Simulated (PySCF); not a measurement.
CH₆ClNOSi, SMILES N[Si](C)(Cl)O. Atoms are numbered in the order given.

```xyz
11

C      1.6902    -0.8557    -0.5117
Si     0.0720     0.0353    -0.3300
N     -1.0913    -0.6745    -1.3771
O      0.1488     1.6623    -0.6434
Cl    -0.4550    -0.0392     1.6793
H      1.6044    -1.9034    -0.1847
H      2.4555    -0.3711     0.1125
H      2.0353    -0.8434    -1.5572
H     -2.0562    -0.3629    -1.3286
H     -1.0535    -1.6754    -1.5385
H      0.0487     1.8868    -1.5737
```

Coordinates come from a PBE0-D3(BJ)/def2-SVP optimisation. The structure was generated by enumeration, and PubChem lists no compound with its InChIKey, so it may never have been made. One conformer was computed; it need not be the lowest.

The numbers are results of PBE0/def2-TZVP run with PySCF, not measurements.

ESP charges are fitted to the potential on shells at 1.4 to 2.0 van der Waals radii. Atomic charges (e):

| atom | IAO | Mulliken | Löwdin | meta-Löwdin | ESP fit |
|---|---|---|---|---|---|
| C1 | -0.78 | -0.51 | -0.44 | -0.64 | -0.84 |
| Si2 | 1.39 | 0.67 | -0.32 | 1.23 | 0.87 |
| N3 | -0.88 | -0.63 | -0.25 | -0.75 | -1.05 |
| O4 | -0.80 | -0.51 | -0.11 | -0.76 | -0.67 |
| Cl5 | -0.36 | -0.28 | 0.20 | -0.34 | -0.23 |
| H6 | 0.17 | 0.14 | 0.14 | 0.14 | 0.21 |
| H7 | 0.17 | 0.15 | 0.14 | 0.15 | 0.23 |
| H8 | 0.16 | 0.14 | 0.13 | 0.14 | 0.23 |
| H9 | 0.28 | 0.25 | 0.16 | 0.24 | 0.39 |
| H10 | 0.28 | 0.24 | 0.16 | 0.25 | 0.41 |
| H11 | 0.37 | 0.33 | 0.18 | 0.36 | 0.45 |

Computed Mayer and Wiberg (Löwdin basis) orders of the bonds:
| bond | Mayer | Wiberg |
|---|---|---|
| C1–Si2 | 1.01 | 1.20 |
| Si2–N3 | 1.18 | 1.52 |
| Si2–O4 | 1.22 | 1.64 |
| Si2–Cl5 | 1.11 | 1.73 |
| C1–H6 | 0.94 | 0.90 |
| C1–H7 | 0.94 | 0.89 |
| C1–H8 | 0.94 | 0.90 |
| N3–H9 | 0.91 | 0.95 |
| N3–H10 | 0.91 | 0.95 |
| O4–H11 | 0.87 | 1.01 |
